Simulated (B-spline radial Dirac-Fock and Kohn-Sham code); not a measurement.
## Scattering functions of Fm⁺

System: Fm⁺, configuration [Rn] 5f10 6d2 7s1 (not the ground configuration).

Method: Dirac-Fock densities. Computed with an atomic code on a B-spline grid. f₀ is the Fourier transform of the spherical electron density, S the Waller-Hartree incoherent function, and s = sin θ/λ. The electron scattering factor follows from the Mott-Bethe formula f_e = 0.023934 Å⁻¹·(Z − f₀)/s².

```csv
s (Å⁻¹),f₀,S,f_e (Å)
0,99.000,0.000,–
0.05,97.690,1.578,22.116
0.1,94.302,4.877,13.637
0.15,89.861,8.322,10.785
0.2,85.082,11.599,8.926
0.25,80.302,14.639,7.543
0.3,75.694,17.455,6.464
0.35,71.364,20.119,5.595
0.4,67.373,22.653,4.881
0.45,63.735,25.045,4.286
0.5,60.435,27.289,3.788
0.6,54.710,31.408,3.011
0.7,49.919,35.187,2.446
0.8,45.844,38.691,2.025
0.9,42.331,41.938,1.704
1,39.268,44.957,1.454
1.1,36.562,47.771,1.255
1.2,34.135,50.373,1.095
1.4,29.880,54.881,0.856
1.6,26.209,58.518,0.690
1.8,23.042,61.547,0.568
2,20.386,64.215,0.476
2.5,15.881,70.037,0.322
3,13.449,74.944,0.230
3.5,11.774,78.866,0.172
4,10.245,81.865,0.134
5,7.572,86.033,0.088
6,5.882,88.885,0.063
```

f₀ starts at the number of electrons, 99, and has fallen to half at s ≈ 0.71 Å⁻¹. The sum of ⟨r²⟩ over the electrons is 74.11 bohr². For an ion f_e diverges as s goes to zero, because of the net charge.
